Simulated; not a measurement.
Candidate structures and what became of them. H8O2Si3, drawn as O[SiH2][Si@H](O)[SiH3]. Multiplicity 1 throughout.

Start A:

```xyz
13

O     -0.1613     0.1597    -2.3251
Si    -0.0948    -1.2260    -1.3148
Si     0.3424    -0.5975     0.7833
O     -0.9383    -1.0929     1.8131
Si     0.5446     1.6251     0.8519
H     -0.8915     0.7109    -1.9460
H      0.9674    -2.1279    -1.7845
H     -1.3881    -1.9241    -1.3548
H      1.5987    -1.2178     1.2288
H     -1.7410    -0.6373     1.4541
H      1.6387     2.0410    -0.0379
H     -0.7137     2.2387     0.4026
H      0.8371     2.0481     2.2293
```
Charge 0, spin multiplicity 1.

The numbers are results of B3LYP (VWN5)/def2-TZVP, restricted, not measurements.

```tsv
	start	first stationary point	final structure	point group; torsions O1-Si2-Si3-Si5, H6-O1-Si2-Si3, Si2-Si3-O4-H10 (°)	ΔE (kcal/mol)
A	torsions set: O1-Si2-Si3-Si5 = 0 deg, H6-O1-Si2-Si3 = -60 deg, Si2-Si3-O4-H10 = -60 deg	minimum	same bonds	C1; 50, -60, -62	1.3
B	torsions set: O1-Si2-Si3-Si5 = 60 deg, H6-O1-Si2-Si3 = 0 deg, Si2-Si3-O4-H10 = 120 deg	minimum	same bonds	C1; 64, 66, 180	0.8
C	force-field geometry of the drawing	minimum	same bonds	C1; -62, 71, -50	0.9
D	torsions set: O1-Si2-Si3-Si5 = -120 deg, H6-O1-Si2-Si3 = 120 deg, Si2-Si3-O4-H10 = 0 deg	minimum	same bonds	C1; -157, 176, 39	0.0
E	torsions set: O1-Si2-Si3-Si5 = 60 deg, H6-O1-Si2-Si3 = 60 deg, Si2-Si3-O4-H10 = -120 deg	minimum	same bonds	C1; 63, 66, 180	0.8
F	torsions set: O1-Si2-Si3-Si5 = -120 deg, H6-O1-Si2-Si3 = 0 deg, Si2-Si3-O4-H10 = -120 deg	minimum	same bonds	C1; -166, 44, 175	0.1
```

ΔE is the electronic energy of the final structure above the lowest one found. Bonds are judged by distance (1.2 times the sum of covalent radii, 1.32 for bridging hydrogen, 1.5 where pieces are held stiffly; atoms across a flat four-ring of two O, N, S or halogen bridges, and doubly bridged s-block atoms, are not joined). A few starts can't show that the lowest structure is among them.
